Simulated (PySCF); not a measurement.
**Correlation energy of Th⁷⁶⁺ (thorium, charge +76)**

Starting occupation: [Ne] 3s2 3p2, 3p1/2 with m_j = -1/2, +1/2. Computed with PySCF 2.14 in an uncontracted even-tempered set (17 s from 30 bohr⁻², ratio 2.4; 15 p from 39 bohr⁻², ratio 2.4; 4 d from 130 bohr⁻², ratio 2.6; 4 f from 190 bohr⁻², ratio 2.6), with X2C-1e with screened-nucleus spin-orbit coupling, Gaussian nucleus. Frozen: 1s2; 12 electrons correlated; the 50 highest virtual spinors left out.

MP2 pair energies summed by pair of shells (mhartree):

```json
{"pair": "2p3/2-2p3/2", "energy": "-102.01", "share (%)": "17.3"}
{"pair": "2p1/2-2p3/2", "energy": "-95.22", "share (%)": "16.2"}
{"pair": "3p1/2-3s1/2", "energy": "-54.89", "share (%)": "9.3"}
{"pair": "2p3/2-3p1/2", "energy": "-49.27", "share (%)": "8.4"}
{"pair": "3s1/2-3s1/2", "energy": "-48.20", "share (%)": "8.2"}
{"pair": "2p3/2-2s1/2", "energy": "-46.67", "share (%)": "7.9"}
{"pair": "2p3/2-3s1/2", "energy": "-43.93", "share (%)": "7.5"}
{"pair": "3p1/2-3p1/2", "energy": "-37.42", "share (%)": "6.4"}
{"pair": "2p1/2-2s1/2", "energy": "-23.81", "share (%)": "4.0"}
{"pair": "2p1/2-2p1/2", "energy": "-23.00", "share (%)": "3.9"}
{"pair": "2p1/2-3p1/2", "energy": "-14.92", "share (%)": "2.5"}
{"pair": "2p1/2-3s1/2", "energy": "-14.54", "share (%)": "2.5"}
{"pair": "2s1/2-2s1/2", "energy": "-13.19", "share (%)": "2.2"}
{"pair": "2s1/2-3p1/2", "energy": "-12.23", "share (%)": "2.1"}
{"pair": "2s1/2-3s1/2", "energy": "-9.69", "share (%)": "1.6"}
```

Total MP2 correlation energy: -588.97 mhartree.

At this charge the one-electron X2C treatment keeps the bare 1/r₁₂, with no two-electron picture change or Breit term. The effect here is smaller than on the frozen 1s shell.

Time and hardware: the PySCF run behind this needed 1.4 s on one thread of Arm Neoverse V1. The host was shared with other jobs. Work shared with other runs, such as the integrals, isn't counted.
